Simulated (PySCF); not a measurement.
Job file and geometry (Å, from GFN2-xTB) of an NMR shielding run on SMILES ClC([C@](C=C)(F)COC)=O, C₆H₈ClFO₂, PySCF 2.14.0, density-fitted response routines, GIAO PBE0/pcSseg-1 NMR shielding, non-relativistic, gas phase; density fitting, a coarse starting grid and PySCF grid level 2 are the driver's defaults:

```
$ OMP_NUM_THREADS=1 python probes_run.py task.json out

{"job": {"kind": "nmr", "xc": "PBE0", "basis": "pcSseg-1"}, "charge": 0, "multiplicity": 1}
C     -2.814334    -0.895088    -0.495762
C     -1.817088    -0.034102    -0.550818
C     -0.720717     0.037495     0.482207
F     -0.948160    -0.875767     1.482090
C      0.660338    -0.248017    -0.134672
O      1.639116     0.102511     0.806285
C      2.948665    -0.137076     0.352431
C     -0.682167     1.457702     1.043033
O     -0.517975     2.428928     0.379403
Cl    -0.926850     1.548393     2.754518
H     -3.580803    -0.913591    -1.249953
H     -2.897046    -1.612300     0.303176
H     -1.721977     0.700550    -1.336181
H      0.717281    -1.317513    -0.388251
H      0.770371     0.345050    -1.054651
H      3.161408     0.436184    -0.557627
H      3.612038     0.185272     1.151100
H      3.109143    -1.202314     0.148697
```

Q: Write the output of this run.

A: 
```
coarse grid: 16360 points
cycle   1  E = -942.8474883612  dE =  1.560e+00  |g| = 1.059e+00  |ddm| = 3.791e+00
cycle   2  E = -942.2142788979  dE =  6.332e-01  |g| = 2.142e+00  |ddm| = 2.270e+00
cycle   3  E = -943.0454236723  dE = -8.311e-01  |g| = 2.680e-01  |ddm| = 1.677e+00
cycle   4  E = -943.0577756345  dE = -1.235e-02  |g| = 1.210e-01  |ddm| = 3.273e-01
cycle   5  E = -943.0601603242  dE = -2.385e-03  |g| = 2.742e-02  |ddm| = 1.008e-01
cycle   6  E = -943.0603133795  dE = -1.531e-04  |g| = 9.748e-03  |ddm| = 2.859e-02
cycle   7  E = -943.0603336068  dE = -2.023e-05  |g| = 3.160e-03  |ddm| = 9.000e-03
cycle   8  E = -943.0603357673  dE = -2.160e-06  |g| = 6.793e-04  |ddm| = 2.496e-03
final grid: 155992 points
cycle   9  E = -943.1475890480  dE = -4.012e-05  |g| = 1.565e-02  |ddm| = 3.554e-02
cycle  10  E = -943.1474975237  dE =  9.152e-05  |g| = 2.740e-02  |ddm| = 2.828e-02
cycle  11  E = -943.1476323275  dE = -1.348e-04  |g| = 3.851e-03  |ddm| = 1.975e-02
cycle  12  E = -943.1476351387  dE = -2.811e-06  |g| = 6.388e-04  |ddm| = 2.799e-03
cycle  13  E = -943.1476352003  dE = -6.156e-08  |g| = 2.075e-04  |ddm| = 6.897e-04
cycle  14  E = -943.1476352088  dE = -8.501e-09  |g| = 3.443e-05  |ddm| = 1.942e-04
cycle  15  E = -943.1476352089  dE = -1.714e-10  |g| = 1.788e-05  |ddm| = 4.711e-05
converged SCF energy = -943.1476352089

GIAO shielding tensors (ppm)
atom      isotropic    diamagn.    paramagn.     s11        s22        s33       span
  0 C       60.769     251.797    -191.028    -56.421     60.508    178.219    234.640
  1 C       46.603     258.247    -211.644    -65.498     65.581    139.725    205.223
  2 C       83.420     243.776    -160.356     70.197     80.089     99.974     29.777
  3 F      358.177     474.238    -116.061    288.406    367.361    418.765    130.359
  4 C      102.910     248.128    -145.217     79.004     87.910    141.816     62.811
  5 O      314.382     397.902     -83.520    285.479    311.825    345.842     60.363
  6 C      125.664     242.990    -117.326     94.474     98.093    184.426     89.952
  7 C       -1.714     252.774    -254.488   -103.533     48.554     49.839    153.372
  8 O     -242.222     398.891    -641.113   -643.285   -361.838    278.458    921.743
  9 Cl     495.777    1145.976    -650.199     54.940    550.582    881.810    826.870
 10 H       25.920      27.970      -2.050     23.149     25.065     29.547      6.398
 11 H       25.634      30.949      -5.315     21.925     24.152     30.825      8.900
 12 H       25.677      31.873      -6.196     23.880     24.417     28.733      4.853
 13 H       28.142      32.488      -4.346     25.111     28.240     31.076      5.966
 14 H       27.942      32.992      -5.049     24.922     27.735     31.171      6.250
 15 H       28.495      28.664      -0.170     24.417     26.205     34.863     10.446
 16 H       27.750      27.549       0.201     23.591     25.208     34.452     10.861
 17 H       28.407      28.396       0.011     24.341     26.002     34.877     10.535
```

Q: Turn these shieldings into chemical shifts. Referencing at the same level of theory: $^{13}$C (σref 186.93) and $^{1}$H (σref 31.72) against TMS; $^{19}$F (σref 170.95) vs CFCl3; $^{17}$O (σref 336.08) against H2O; HCl for $^{35}$Cl (σref 949.78).

A: Averaging equivalent atoms: C 7: 188.6; C 1: 140.3; C 0: 126.2; C 2: 103.5; C 4: 84.0; C 6: 61.3; F 3: -187.2; O 8: 578.3; O 5: 21.7; Cl 9: 454; H 11: 6.08; H 12: 6.04; H 10: 5.80; H 14: 3.77; H 13: 3.57; H 15/16/17: 3.50 ppm. Unscaled 19F shifts against computed CFCl3 carry errors that often reach 10 to 50 ppm. Unscaled 17O shifts of doubly bonded oxygen tend to come out too high, by tens of ppm or more. Experimental scales use liquid or dissolved standards, which lie at an offset from isolated H2O (liquid H2O: subtract about 36 ppm).

Size and cost of the density-fitted run: 217 basis functions, roughly 2.5 core-minutes.
